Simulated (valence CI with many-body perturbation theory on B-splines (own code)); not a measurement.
**E1 line list for Th⁷⁶⁺**

Method: configuration interaction combined with many-body perturbation theory (CI+MBPT): four valence electrons over a frozen Dirac-Fock core [Ne], radial functions for each j: 11 s, 11 p, 9 d, 7 f, 5 g, 2 h, 1 i, with the one-electron correlation potential Σ1 (screened to all orders), the two-electron term Σ2, the three-electron term Σ3, Breit, model QED; selected single and double excitations, second order for the rest (own B-spline code, finite nucleus).

The last digits are not significant, and no measured levels were compared; by estimate large intervals hold to a few tenths of a per cent, small ones and those within an open d or f shell to about a per cent.

Lines 151 to 200 of 275 in falling wavelength, among levels below 22057 × 10³ cm⁻¹, chosen from the strongest by gf and those to the six lowest levels. Wavelengths and rates use the calculated energies. Electric multipoles are in the length gauge, E1 and E2 with the static RPA response of the core. Weak lines are less certain than strong ones. Lines between different terms over intervals too small for the method are left out, as are lines whose strength nearly cancels. The highest levels of a list are the least certain.

Levels are named by their leading jj configuration (3d3/2^4 stands for four electrons in 3d with j = 3/2), which in mixed levels can hold well under half, so a name can repeat and another be missing. Letters in brackets count levels of one name in rising energy.

```
λ vac (Å)                           Upper                   Lower   A (s⁻¹)  S (a.u.)
    10.39           (3p1/2^2 3p3/2^2) J=0  (3s 3p1/2^2 3p3/2) J=1  6.64e+12  3.67e-03
    10.37      (3s 3p1/2 3p3/2^2) J=2 [b]  (3s^2 3p1/2 3p3/2) J=1  4.08e+11  1.12e-03
    10.35  (3s 3p1/2 3p3/2 3d3/2) J=2 [b]  (3s 3p1/2^2 3p3/2) J=1  5.14e+11  1.41e-03
    10.35  (3s 3p1/2 3p3/2 3d5/2) J=2 [c]  (3s^2 3p1/2 3d5/2) J=3  6.12e+11  1.68e-03
    10.35  (3s 3p1/2 3p3/2 3d5/2) J=3 [d]  (3s^2 3p1/2 3d5/2) J=3  5.39e+12  2.07e-02
    10.34      (3s 3p1/2 3p3/2^2) J=1 [a]  (3s^2 3p1/2 3p3/2) J=1  5.26e+12  8.62e-03
    10.34  (3s 3p1/2 3p3/2 3d3/2) J=1 [b]  (3s^2 3p1/2 3d3/2) J=2  1.72e+12  2.82e-03
    10.34  (3s 3p1/2 3p3/2 3d5/2) J=1 [c]  (3s^2 3p1/2 3d5/2) J=2  1.82e+12  2.98e-03
    10.33      (3s 3p1/2 3d3/2^2) J=2 [b]  (3s 3p1/2^2 3d3/2) J=1  6.02e+12  1.64e-02
    10.33  (3s 3p1/2 3p3/2 3d5/2) J=2 [c]  (3s^2 3p1/2 3d5/2) J=2  2.19e+12  5.95e-03
    10.33  (3s 3p1/2 3p3/2 3d5/2) J=3 [d]  (3s^2 3p1/2 3d5/2) J=2  3.19e+12  1.22e-02
    10.32       (3p1/2^2 3p3/2 3d3/2) J=1  (3s 3p1/2^2 3d3/2) J=1  2.74e+12  4.46e-03
    10.30  (3s 3p1/2 3p3/2 3d3/2) J=3 [c]  (3s^2 3p1/2 3d3/2) J=2  1.29e+13  4.87e-02
    10.30      (3s 3p1/2 3p3/2^2) J=1 [b]  (3s^2 3p1/2 3p3/2) J=2  1.48e+13  2.39e-02
    10.29  (3s 3p1/2 3p3/2 3d3/2) J=1 [c]  (3s^2 3p1/2 3d3/2) J=2  1.53e+13  2.46e-02
    10.29           (3p1/2^2 3p3/2^2) J=2  (3s 3p1/2^2 3p3/2) J=2  1.41e+12  3.79e-03
    10.28  (3s 3p1/2 3p3/2 3d3/2) J=2 [c]  (3s^2 3p1/2 3d3/2) J=2  2.03e+12  5.44e-03
    10.25          (3s 3p1/2 3d3/2^2) J=3  (3s 3p1/2^2 3d3/2) J=2  1.13e+13  4.19e-02
    10.24  (3s 3p1/2 3p3/2 3d5/2) J=2 [d]  (3s^2 3p1/2 3d5/2) J=3  1.22e+13  3.23e-02
    10.22  (3s 3p1/2 3p3/2 3d5/2) J=2 [d]  (3s^2 3p1/2 3d5/2) J=2  3.02e+12  7.95e-03
    10.21  (3s 3p1/2 3p3/2 3d3/2) J=1 [b]  (3s 3p1/2^2 3p3/2) J=1  5.96e+11  9.40e-04
    10.20      (3s 3p1/2 3p3/2^2) J=1 [b]  (3s^2 3p1/2 3p3/2) J=1  4.11e+12  6.47e-03
    10.16  (3s 3p1/2 3p3/2 3d3/2) J=1 [c]  (3s 3p1/2^2 3p3/2) J=1  2.36e+11  3.66e-04
    10.15  (3s 3p1/2 3p3/2 3d3/2) J=2 [c]  (3s 3p1/2^2 3p3/2) J=1  8.65e+11  2.24e-03
    10.10              (3s^2 3d3/2^2) J=2  (3s^2 3p1/2 3d3/2) J=1  2.85e+13  7.23e-02
    10.09  (3s 3p1/2 3p3/2 3d3/2) J=2 [b]  (3s 3p1/2^2 3p3/2) J=2  1.62e+12  4.11e-03
    10.02  (3s 3p1/2 3p3/2 3d3/2) J=2 [d]  (3s^2 3p1/2 3d3/2) J=2  7.93e+12  1.97e-02
    10.00  (3s 3p1/2 3p3/2 3d3/2) J=3 [b]  (3s 3p1/2^2 3p3/2) J=2  1.09e+13  3.76e-02
    10.00          (3s^2 3p3/2 3d3/2) J=3  (3s^2 3p1/2 3p3/2) J=2  1.22e+13  4.23e-02
    9.991  (3s 3p1/2 3p3/2 3d3/2) J=1 [d]  (3s^2 3p1/2 3d3/2) J=2  3.53e+11  5.21e-04
    9.954  (3s 3p1/2 3p3/2 3d3/2) J=1 [b]  (3s 3p1/2^2 3p3/2) J=2  1.18e+13  1.73e-02
    9.951          (3s^2 3d3/2 3d5/2) J=3  (3s^2 3p1/2 3d5/2) J=3  1.53e+13  5.22e-02
    9.929          (3s^2 3d3/2 3d5/2) J=3  (3s^2 3p1/2 3d5/2) J=2  8.15e+12  2.76e-02
    9.928      (3s 3p1/2 3d3/2^2) J=1 [a]  (3s 3p1/2^2 3d3/2) J=2  7.25e+12  1.05e-02
    9.921  (3s 3p1/2 3p3/2 3d3/2) J=3 [c]  (3s 3p1/2^2 3p3/2) J=2  1.98e+12  6.69e-03
    9.911          (3s^2 3p3/2 3d3/2) J=1  (3s^2 3p1/2 3p3/2) J=2  1.78e+12  2.57e-03
    9.908  (3s 3p1/2 3p3/2 3d3/2) J=1 [c]  (3s 3p1/2^2 3p3/2) J=2  1.27e+12  1.82e-03
    9.901          (3s^2 3p3/2 3d3/2) J=2  (3s^2 3p1/2 3p3/2) J=2  2.25e+13  5.39e-02
    9.901  (3s 3p1/2 3p3/2 3d3/2) J=2 [c]  (3s 3p1/2^2 3p3/2) J=2  1.83e+13  4.39e-02
    9.895  (3s 3p1/2 3p3/2 3d3/2) J=2 [d]  (3s 3p1/2^2 3p3/2) J=1  7.09e+12  1.69e-02
    9.869  (3s 3p1/2 3p3/2 3d3/2) J=1 [d]  (3s 3p1/2^2 3p3/2) J=1  2.65e+13  3.77e-02
    9.861          (3s^2 3d3/2 3d5/2) J=4  (3s^2 3p1/2 3d5/2) J=3  1.86e+13  7.92e-02
    9.859          (3s 3p1/2 3d3/2^2) J=0  (3s 3p1/2^2 3d3/2) J=1  2.06e+13  9.76e-03
    9.856      (3s 3p1/2 3d3/2^2) J=1 [b]  (3s 3p1/2^2 3d3/2) J=2  5.44e+12  7.71e-03
    9.851          (3s^2 3d3/2 3d5/2) J=2  (3s^2 3p1/2 3d5/2) J=3  5.58e+12  1.32e-02
    9.849      (3s 3p1/2 3d3/2^2) J=1 [a]  (3s 3p1/2^2 3d3/2) J=1  1.30e+13  1.84e-02
    9.836              (3s^2 3d3/2^2) J=0  (3s^2 3p1/2 3d3/2) J=1  4.49e+13  2.11e-02
    9.834  (3s 3p1/2 3p3/2 3d3/2) J=0 [b]  (3s 3p1/2^2 3p3/2) J=1  1.72e+13  8.07e-03
    9.830      (3s 3p1/2 3d3/2^2) J=2 [c]  (3s 3p1/2^2 3d3/2) J=2  2.41e+13  5.64e-02
    9.830          (3s^2 3d3/2 3d5/2) J=2  (3s^2 3p1/2 3d5/2) J=2  1.82e+13  4.27e-02
```

Timing: the calculation behind this needed 3.4 min of wall time on one thread of Arm Neoverse V1. The host was shared with other jobs, which can slow a run.
